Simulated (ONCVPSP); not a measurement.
Cutoff test, Ho, ONCV

Ho, optimised norm-conserving Vanderbilt (ONCV), made with ONCVPSP 4.0.1 (PBE, fully relativistic). Core [Xe] 4f10, reference 5d1 6s2. Waves: 6s: rc 2.80 bohr, ncon 4, nbas 7, qcut 2.9 1/bohr, 2 projectors, debl 1.8 Ha; p scattering state at 0.37 Ha: rc 3.20 bohr, ncon 3, nbas 7, qcut 2.5 1/bohr, 2 projectors, debl 3.7 Ha; 5d: rc 2.80 bohr, ncon 4, nbas 9, qcut 5.5 1/bohr, local; f scattering state at 0.05 Ha: rc 3.50 bohr, ncon 5, nbas 8, qcut 3.3 1/bohr, 2 projectors, debl 0.4 Ha. Local part: the d channel. Core correction: Teter function, fcfact 2.5, rcfact 1.48.

Open shells are filled in proportion to 2j + 1.

In the p channel the program set the typed energies aside and used 0.050, 3.750 Ha (j = l + 1/2; the other j can differ).

Question: For each optimised wave give the share of its norm inside rc, the residual kinetic energy above qcut (Ha) and the cutoffs (Ha) for errors of 10, 1, 0.1 and 0.01 mHa per electron.

Answer:

```json
{"wave": "6s", "norm inside rc": "0.224", "residual KE": "9.7e-05", "10 mHa": "1.2", "1 mHa": "2.1", "0.1 mHa": "3.8", "0.01 mHa": "15.2"}
{"wave": "s projector 2", "norm inside rc": "0.159", "residual KE": "9.2e-04", "10 mHa": "3.6", "1 mHa": "4.2", "0.1 mHa": "5.6", "0.01 mHa": "20.0"}
{"wave": "p projector 1 j=3/2", "norm inside rc": "0.258", "residual KE": "1.1e-04", "10 mHa": "1.0", "1 mHa": "1.7", "0.1 mHa": "4.0", "0.01 mHa": "21.4"}
{"wave": "p projector 2 j=3/2", "norm inside rc": "0.157", "residual KE": "2.3e-01", "10 mHa": "13.2", "1 mHa": "23.2", "0.1 mHa": "42.7", "0.01 mHa": "90.0"}
{"wave": "p projector 1 j=1/2", "norm inside rc": "0.302", "residual KE": "1.2e-05", "10 mHa": "1.1", "1 mHa": "1.9", "0.1 mHa": "2.5", "0.01 mHa": "3.7"}
{"wave": "p projector 2 j=1/2", "norm inside rc": "0.163", "residual KE": "2.5e-01", "10 mHa": "13.4", "1 mHa": "23.9", "0.1 mHa": "45.8", "0.01 mHa": "95.9"}
{"wave": "5d j=5/2", "norm inside rc": "0.564", "residual KE": "7.2e-08", "10 mHa": "6.3", "1 mHa": "8.6", "0.1 mHa": "10.7", "0.01 mHa": "12.4"}
{"wave": "5d j=3/2", "norm inside rc": "0.600", "residual KE": "1.0e-07", "10 mHa": "6.5", "1 mHa": "8.9", "0.1 mHa": "10.9", "0.01 mHa": "12.5"}
{"wave": "f projector 1 j=7/2", "norm inside rc": "0.000", "residual KE": "1.5e-06", "10 mHa": "0.1", "1 mHa": "0.3", "0.1 mHa": "0.7", "0.01 mHa": "3.2"}
{"wave": "f projector 2 j=7/2", "norm inside rc": "0.176", "residual KE": "1.7e-02", "10 mHa": "6.8", "1 mHa": "21.7", "0.1 mHa": "26.3", "0.01 mHa": "29.6"}
{"wave": "f projector 1 j=5/2", "norm inside rc": "0.000", "residual KE": "1.0e-06", "10 mHa": "0.1", "1 mHa": "0.3", "0.1 mHa": "0.7", "0.01 mHa": "2.8"}
{"wave": "f projector 2 j=5/2", "norm inside rc": "0.178", "residual KE": "1.4e-02", "10 mHa": "6.2", "1 mHa": "19.9", "0.1 mHa": "25.8", "0.01 mHa": "29.1"}
```

The occupied waves need 8.9 Ha and 11 Ha for 1 and 0.1 mHa. Rows with under 1 % of the norm inside rc give no meaningful cutoff. The cutoffs count occupied waves only; projector 2 of the p channel, the hardest unoccupied one, needs 24 Ha at the loose tolerance. Note: ghosts flagged at negative energy: s at -28.2 eV, f5/2 at -55.7 eV; GHOST(+) flagged for f7/2 at 1.37 eV, p3/2 at 83.6 eV, p1/2 at 92.4 eV, f5/2 at 227.0 eV. A true bound ghost makes a file unfit for plane-wave use. 3 of 4 tests not solved or not reliable.

Cost: the ONCVPSP run behind this took 6.7 s (wall time) on one thread (processor not recorded).
